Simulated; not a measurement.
`N=C1[CH2][GeH2][O]1`. Total charge 0; spin multiplicity 1. Geometry: relaxed with PBE0-D4/def2-TZVP. It is one conformer, not always the lowest.

```xyz
10

N     1.930   -0.991    0.219
C     0.783   -0.522    0.032
C     0.274    0.837    0.491
Ge   -1.401    0.301   -0.355
O    -0.259   -1.120   -0.621
H     2.011   -1.921   -0.190
H     0.272    0.948    1.574
H     0.815    1.669    0.042
H    -1.824    0.918   -1.693
H    -2.601   -0.118    0.502
```

What is the dipole moment at B3LYP/def2-TZVPP? (Estimate.)

Computed: 3.47 D, with components (-2.90, 1.90, -0.13) D in this frame, pointing from negative to positive charge.

And with PBE, r2SCAN, ωB97M-V? (Estimate.)

The program gave: PBE 3.21 D, r2SCAN 3.37 D, ωB97M-V 3.61 D.

Give the Mulliken charges with B3LYP, r2SCAN, PBE in def2-TZVPP. (Estimate.)

The program gave:
| atom | B3LYP | r2SCAN | PBE |
| --- | --- | --- | --- |
| N1 | -0.27 | -0.34 | -0.24 |
| C2 | 0.16 | 0.23 | 0.08 |
| C3 | -0.26 | -0.20 | -0.21 |
| Ge4 | 0.39 | 0.39 | 0.34 |
| O5 | -0.40 | -0.40 | -0.32 |
| H6 | 0.15 | 0.16 | 0.16 |
| H7 | 0.12 | 0.09 | 0.11 |
| H8 | 0.12 | 0.09 | 0.11 |
| H9 | 0.00 | -0.01 | -0.01 |
| H10 | 0.00 | -0.01 | -0.01 |

B3LYP here is the variant with VWN-RPA as its local correlation; programs differ in this.

Wall-clock times of runs on this molecule (10 atoms): PBE0-D4/def2-TZVPP single point, 3.5 s; wB97M-V/def2-TZVPP single point, 13 s; PBE0-D4/def2-TZVP relaxation, 31 s. They ran on 4 threads of Arm Neoverse V1. The hosts were shared with other jobs. The program was a development build.
